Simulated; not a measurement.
Reactions of `FB(F)[CH2][SbH2]`.

Gas-phase electronic energies from the program, PBE0-D4/def2-TZVP geometries. CBS: MP2 limit from def2 TZ/QZ plus the TZ coupled-cluster correction, frozen cores. This one scheme is used for every species. DFT in def2-TZVPP. Elements past krypton have def2 core potentials. For I, Sb, Se outer-core shells are correlated without core-valence functions, which leaves a few kJ/mol of doubt a bond. Scalar relativity is left out up to krypton. Each species was taken in one conformer, which may not be the lowest.

```
                                                            reaction  CCSD/CBS(def2) (eV)  MP2/CBS(def2) (eV)  ωB97X-V (eV)  PBE0-D4 (eV)
                  `FB(F)[CH2][SbH2]` + HI → `FB(F)I` + `[CH3][SbH2]`                -0.18               -0.25         -0.19         -0.19
             `FB(F)[CH2][SbH2]` + `CBN` → `NB(F)F` + `CB[CH2][SbH2]`                 0.15                0.11          0.21          0.16
`FB(F)[CH2][SbH2]` + `[AlH2][SH]` → `F[B](F)[AlH2]` + `S[CH2][SbH2]`                 2.49                2.55          2.43          2.47
        `FB(F)[CH2][SbH2]` + `C[SeH]` → `C[Se]B(F)F` + `[CH3][SbH2]`                -0.29               -0.34         -0.30         -0.31
   `FB(F)[CH2][SbH2]` + `CO[SiH3]` → `FB(F)[SiH3]` + `CO[CH2][SbH2]`                 2.38                2.49          2.24          2.22
 `FB(F)[CH2][SbH2]` + `C=C[SiH2]Cl` → `Cl[SiH2][SbH2]` + `C=CCB(F)F`                 0.01                0.04         -0.02         -0.09
    `FB(F)[CH2][SbH2]` + `C=CC(C)S` → `C[CH](S)[SbH2]` + `C=CCB(F)F`                 0.32                0.32          0.33          0.34
```

Q: Give the CCSD(T)/CBS values in the same order. (Best estimate.)

A: Computed: -0.19, 0.15, 2.48, -0.31, 2.35, 0.02, 0.32 eV.

Largest T1 diagnostic: 0.014, for `FB(F)[SiH3]`.

Wall times of runs on species here (2 to 13 atoms): PBE0-D4/def2-TZVPP single point (20 runs), 0.35 to 7.5 s each on 2 to 4 threads; wB97X-V/def2-TZVPP single point (20 runs), 0.9 to 46 s each on 2 to 4 threads; CCSD(T)/def2-TZVPP single point (20 runs), 0.8 s to 3.4 min each on 2 to 4 threads, plus one NVIDIA H100 GPU for one of the runs; PBE0-D4/def2-TZVP vibrational analysis (16 runs), 3.6 s to 2.8 min each on 2 to 4 threads. They ran on various AMD EPYC, Arm Neoverse and Intel Xeon processors (where recorded). Some hosts and some GPUs were shared, and the program was a development build.
